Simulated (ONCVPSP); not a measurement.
Configuration tests for neptunium (ONCV)

ONCVPSP 4.0.1 input, shortened (lines: element, Z, core and valence counts, functional; n l f; lmax; l rc ep ncon nbas qcut; lloc lpopt rc5 dvloc0; l nproj debl; icmod fcfact rcfact), PBE, scalar-relativistic:

```
  Np 93.00   13    5        4      upf
    1    0    2.00
    2    0    2.00
    2    1    6.00
    3    0    2.00
    3    1    6.00
    3    2   10.00
    4    0    2.00
    4    1    6.00
    4    2   10.00
    4    3   14.00
    5    0    2.00
    5    1    6.00
    5    2   10.00
    5    3    3.50
    6    0    2.00
    6    1    6.00
    6    2    1.50
    7    0    2.00
    3
    0    2.25    0.00    3    6    6.00
    1    2.25    0.00    5    9    5.80
    2    2.65    0.00    4    8    4.10
    3    1.65    0.00    4    9    9.80
    3    5    1.65    0.00
    0    2    2.70
    1    2    1.70
    2    1    3.60
    3    0    3.10
    3    5.50    1.75
```

Energies are relative to the spin-unpolarised reference configuration 5f3.5 6s2 6p6 6d1.5 7s2; without spin polarisation the order of configurations can differ from experiment.

```tsv
valence configuration	charge	ΔE all-electron (eV)	error AE − PS (meV)
5f4 6s2 6p6 6d1 7s0	+2	17.752	-94
5f3 6s2 6p6 6d2 7s1	+1	9.212	+21
```

(1) What are ΔE and the potential's error for 5f4 6s2 6p6 6d1 7s2?

(2) What are ΔE and the potential's error for 5f4 6s2 6p6 6d1 7s1?

Levels in the configuration 5f3 6s2 6p6 6d2 7s1:

```tsv
level	all-electron (eV)	pseudo (eV)
5f	-13.782	-13.709
6s	-59.160	-59.133
6p	-32.452	-32.360
6d	-8.936	-8.893
7s	-10.008	-10.012
```

Note: ghosts flagged at negative energy: s at -141.3 eV; GHOST(+) flagged for d at 7.8 eV, p at 22.1 eV. A true bound ghost makes a file unfit for plane-wave use.

Results:

(1) ΔE = -1.320 eV all-electron; the error (AE − PS) is -38 meV.

(2) ΔE = 5.497 eV all-electron; the error (AE − PS) is -47 meV.

Time and hardware: the ONCVPSP run behind this needed 6.7 s of wall time on one thread (processor not recorded).
